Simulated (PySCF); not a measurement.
A PySCF script (with the pyscf-properties extension) for the NMR shieldings of SMILES CC(C)=Pc1cccs1, C7H9PS, on a GFN2-xTB geometry:

```python
import basis_set_exchange as bse
import numpy as np
from pyscf import gto, dft
from pyscf.prop import nmr

atoms = """
C    -3.023405   -0.992365    0.298108
C    -1.677117   -0.377708    0.065745
C    -1.684812    0.928813   -0.656479
P    -0.351164   -1.246115    0.651797
C     1.136250   -0.307117    0.264863
C     2.371240   -0.836853    0.556546
C     3.445010    0.010597    0.234984
C     3.030844    1.191706   -0.295241
S     1.324300    1.287514   -0.416649
H    -3.654564   -0.313895    0.874177
H    -3.523830   -1.178236   -0.653600
H    -2.939951   -1.933859    0.837373
H    -2.696140    1.180137   -0.970250
H    -1.311134    1.731285   -0.018434
H    -1.044042    0.898876   -1.538506
H     2.487625   -1.815282    0.989773
H     4.478879   -0.243215    0.389714
H     3.623251    2.022035   -0.625577
"""
names = dict.fromkeys(["C", "P", "S", "H"], "pcSseg-1")
basis = {el: gto.basis.parse(bse.get_basis(n, elements=[el], fmt="nwchem")) for el, n in names.items()}
mol = gto.M(atom=atoms, basis=basis, charge=0, verbose=0)
mf = dft.RKS(mol, xc="PBE0")
mf.grids.level = 2
mf.grids.alignment = dft.numint.BLKSIZE   # the property module wants whole blocks of grid points
mf.conv_tol = 1e-9
mf.kernel()

calc = nmr.RKS(mf)   # GIAO
C = mf.mo_coeff
Co = C[:, mf.mo_occ > 0]
resp = mf.gen_response(singlet=True, hermi=2)
def vind(x):   # induced exchange potential for any number of trial vectors
    d = np.einsum("pi,xij,qj->xpq", C, 2 * x.reshape(-1, C.shape[1], Co.shape[1]), Co, optimize=True)
    return np.einsum("xpq,pi,qj->xij", resp(d - d.transpose(0, 2, 1)), C, Co, optimize=True).ravel()
mo1, _ = nmr.rhf.solve_mo1(calc, with_cphf=vind)
sigma = calc.kernel(mo1)
for i, s in enumerate(sigma):   # ppm
    w = np.linalg.eigvalsh((s + s.T) / 2)
    print("%2d %-2s iso %8.1f  s11 %8.1f  s22 %8.1f  s33 %8.1f" % (i, mol.atom_pure_symbol(i), w.mean(), *w))
```

Q: What does it print?

A: 
```
 0 C  iso    152.9  s11    138.4  s22    140.5  s33    179.8
 1 C  iso    -14.6  s11   -209.5  s22      3.9  s33    161.9
 2 C  iso    155.3  s11    140.7  s22    152.9  s33    172.4
 3 P  iso    108.6  s11   -198.9  s22    149.1  s33    375.6
 4 C  iso     30.1  s11    -39.3  s22     -1.0  s33    130.5
 5 C  iso     45.7  s11    -37.6  s22     32.4  s33    142.2
 6 C  iso     55.8  s11    -28.6  s22     41.4  s33    154.5
 7 C  iso     47.2  s11    -47.4  s22     46.2  s33    142.7
 8 S  iso    259.2  s11    125.4  s22    260.0  s33    392.1
 9 H  iso     29.2  s11     25.6  s22     27.3  s33     34.7
10 H  iso     29.2  s11     25.7  s22     27.2  s33     34.8
11 H  iso     29.0  s11     24.6  s22     29.1  s33     33.4
12 H  iso     29.3  s11     24.0  s22     29.5  s33     34.3
13 H  iso     28.8  s11     24.2  s22     29.4  s33     32.7
14 H  iso     28.7  s11     24.1  s22     30.0  s33     31.8
15 H  iso     24.0  s11     20.5  s22     23.8  s33     27.8
16 H  iso     24.4  s11     21.1  s22     24.7  s33     27.3
17 H  iso     24.2  s11     21.1  s22     23.9  s33     27.4
```

These numbers come from an equivalent density-fitted implementation of the same equations, which agrees with the script to about 0.01 ppm for H and up to a few tenths of a ppm for heavy atoms, so last digits may differ.

Q: Turn these shieldings into chemical shifts. Referencing at the same level of theory: TMS for 13C (σ = 186.93 ppm) and 1H (σ = 31.72 ppm); 31P (σ = 318.38 ppm) against H3PO4; 33S (σ = 503.73 ppm) against CS2.

A: Averaging equivalent atoms: C 1: 201.5; C 4: 156.9; C 5: 141.3; C 7: 139.8; C 6: 131.2; C 0: 34.0; C 2: 31.6; P 3: 209.8; S 8: 245; H 15: 7.70; H 17: 7.56; H 16: 7.35; H 12/13/14: 2.82; H 9/10/11: 2.58 ppm. Experimental scales use liquid or dissolved standards, which lie at an offset from isolated H3PO4.

Size and cost of the density-fitted run: 212 basis functions, 51 s wall time on 1 thread of an Intel Xeon Platinum 8488C, shared host; peak memory 0.88 GiB.
